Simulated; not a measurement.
Reactions of `BOC(O)[SiH3]`.

Program: an electronic-structure code. Geometries: PBE0-D4/def2-TZVP. ΔE: electronic, gas phase. CBS: MP2 limit from def2 TZ/QZ plus the TZ coupled-cluster correction, frozen cores. This one scheme is used for every species. DFT in def2-TZVPP. def2 core potentials past Kr. For Br, I outer-core shells are correlated without core-valence functions, which leaves a few kJ/mol of doubt a bond. Scalar relativity is left out up to krypton. One conformer a species, not always the lowest.

```tsv
reaction	CCSD(T)/CBS(def2) (kJ/mol)
`BOC(O)[SiH3]` → `C[SiH](O)BO`	-237
`BOC(O)[SiH3]` + ethanol → `CCO[SiH3]` + `BOCO`	-119
`BOC(O)[SiH3]` + `C#CS` → `BSC#C` + `OC(O)[SiH3]`	76
`BOC(O)[SiH3]` → `OCOB[SiH3]`	-8
`BOC(O)[SiH3]` + `OCO` → `OCO[SiH3]` + `BOCO`	-105
`BOC(O)[SiH3]` + HBr → `BOC([SiH3])Br` + H₂O	-18
`BOC(O)[SiH3]` + `C[SiH](F)P` → `BP[SiH](C)F` + `OC(O)[SiH3]`	?
`BOC(O)[SiH3]` + H₂O → `BOC(O)O` + SiH₄	?
`BOC(O)[SiH3]` + HI → `BI` + `OC(O)[SiH3]`	62
`BOC(O)[SiH3]` + CH₄ → `BOC(C)[SiH3]` + H₂O	?
```

Question: Fill in the missing values. (Estimate.)

Answer: the program gave: `BOC(O)[SiH3]` + `C[SiH](F)P` → `BP[SiH](C)F` + `OC(O)[SiH3]`: +92.2 kJ/mol; `BOC(O)[SiH3]` + H₂O → `BOC(O)O` + SiH₄: +0.5 kJ/mol; `BOC(O)[SiH3]` + CH₄ → `BOC(C)[SiH3]` + H₂O: -32.1 kJ/mol.

Largest T1 diagnostic: 0.015, for `BP[SiH](C)F`.

Wall-clock times of runs on species here (2 to 14 atoms): PBE0-D4/def2-TZVPP single point (22 runs), 0.2 to 4.6 s each; PBE0-D4/def2-TZVP vibrational analysis (19 runs), 0.8 s to 3 min each. They ran on 2 to 4 threads of various AMD EPYC, Arm Neoverse and Intel Xeon processors (where recorded). Some hosts were shared, and the program was a development build.
